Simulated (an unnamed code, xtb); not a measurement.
One start, two levels: H6O3Si2 (intended: SMILES O[Si](O)(O)[SiH3]), every atom displaced at random, sigma 0.45 A.

```xyz
11

O      2.0427     0.1158     2.4051
Si    -0.0997    -0.6384     0.3972
O      1.5639    -2.0603    -0.1734
O     -1.3956    -0.4504     1.2182
Si    -0.2792     0.9630    -1.0569
H      1.2511     1.1577     1.6628
H      0.5139    -2.4727    -1.0753
H     -1.9094    -1.9525     1.4131
H     -0.4770     2.4701    -0.8260
H      0.3169     2.5032    -2.0124
H     -1.5277     0.3647    -1.9525
```
Charge 0, spin multiplicity 1.

With GFN2-xTB (xtb 6.7.1) the first stationary point (very flat minimum (lowest mode 19 cm⁻¹; its symmetry is not resolved)) lies 398.5 kcal/mol below the start; the intended bonds are there; point group C1.

Question: What does B3LYP (VWN5)/def2-TZVP, restricted in the unnamed code give from the same start?

Answer: The same connectivity: the first stationary point (minimum) lies 446.8 kcal/mol below the start; the intended bonds are there; point group Cs.
Distances (Å): O1–Si2 1.645, O1–H6 0.960, Si2–O3 1.645, Si2–O4 1.650, Si2–Si5 2.350, O3–H7 0.960, O4–H8 0.963, Si5–H9 1.485, Si5–H10 1.484, Si5–H11 1.485; angles (°): Si2–O1–H6 117.7, O1–Si2–O3 101.4, O1–Si2–O4 112.4, O1–Si2–Si5 113.3, O3–Si2–O4 112.4, O3–Si2–Si5 113.3, O4–Si2–Si5 104.4, Si2–O3–H7 117.7, Si2–O4–H8 118.3, Si2–Si5–H9 110.8, Si2–Si5–H10 110.2, Si2–Si5–H11 110.8, H9–Si5–H10 108.3, H9–Si5–H11 108.4 (the first ones only). B3LYP (VWN5): Another start of this set ends 1.13 kcal/mol lower at this level (same bonds; that end against this one: another conformation, H–O–Si–Si torsions 59/99/165° against 61/180°; C1). Bonds are judged by distance (1.2 times the sum of covalent radii, 1.32 for bridging hydrogen, 1.5 where pieces are held stiffly; atoms across a flat four-ring of two O, N, S or halogen bridges, and doubly bridged s-block atoms, are not joined).
